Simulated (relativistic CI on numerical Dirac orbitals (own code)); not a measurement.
Bh²⁴⁺: q coefficients and field-shift factors

Computed by Dirac-Coulomb-Breit CI, KLI orbitals optimised for each configuration, derivatives by finite differences, unscaled Slater integrals, QED left out (own radial code, finite nucleus).

Configuration list (outside the closed core [Xe] 4f14 5d10): 5f³6s², 5f⁵, 5f⁴6s, 5f6s²6p², 5f²6s²6p, 5f6s²6d², 5f²6s²6d, 5f6s²6p6d. Levels of other configurations are missing.

With x = (α/α₀)² − 1 an excitation energy changes as ω = ω₀ + qx; K = 2q/ω₀ is the relative enhancement. Terms are leading LS components, so labels can repeat. The field-shift factor is F = δν/δ⟨r²⟩ for the transition from the lowest level.

Lowest level 5f³6s² ⁴I°9/2.

| Level | ω₀ (cm⁻¹) | q (cm⁻¹) | K | F (GHz/fm²) |
| --- | --- | --- | --- | --- |
| 5f³6s² ⁴F°3/2 | 25668.2 | -5633 | -0.439 | 8.08 |
| 5f³6s² ⁴I°11/2 | 38607.9 | 38440 | 1.99 | 14.3 |
| 5f³6s² ⁴G°5/2 | 41262.6 | 13110 | 0.636 | -61.4 |
| 5f⁴6s ⁶I7/2 | 51194.8 | 1.056e+06 | 41.3 | -5970 |
| 5f³6s² ²G°9/2 | 53705.0 | 34700 | 1.29 | 14.4 |
| 5f³6s² ⁴I°13/2 | 59820.4 | 44990 | 1.5 | 12.4 |
| 5f³6s² ⁴S°3/2 | 62112.7 | 33090 | 1.07 | 17.8 |
| 5f³6s² ⁴F°5/2 | 62235.0 | 37850 | 1.22 | 6.08 |
| 5f⁴6s ⁶I9/2 | 63550.1 | 1.064e+06 | 33.5 | -6000 |
| 5f³6s² ²G°7/2 | 64093.8 | 37560 | 1.17 | 9.44 |
| 5f³6s² ²K°15/2 | 73666.9 | 47510 | 1.29 | 2.65 |
| 5f³6s² ⁴G°7/2 | 74193.6 | 46970 | 1.27 | -21 |
| 5f⁴6s ⁴F3/2 | 79159.3 | 1.054e+06 | 26.6 | -5990 |

At this charge transitions that keep the count of f electrons are usually good to a few per cent. Terms inside the open d or f shell come out 10 to 20 % too wide with unscaled integrals. Levels that differ in their count of f electrons can be misplaced by several ten thousand cm⁻¹, since the correlation energy of f electrons is missing or only estimated; rates across such gaps can be off by orders of magnitude.
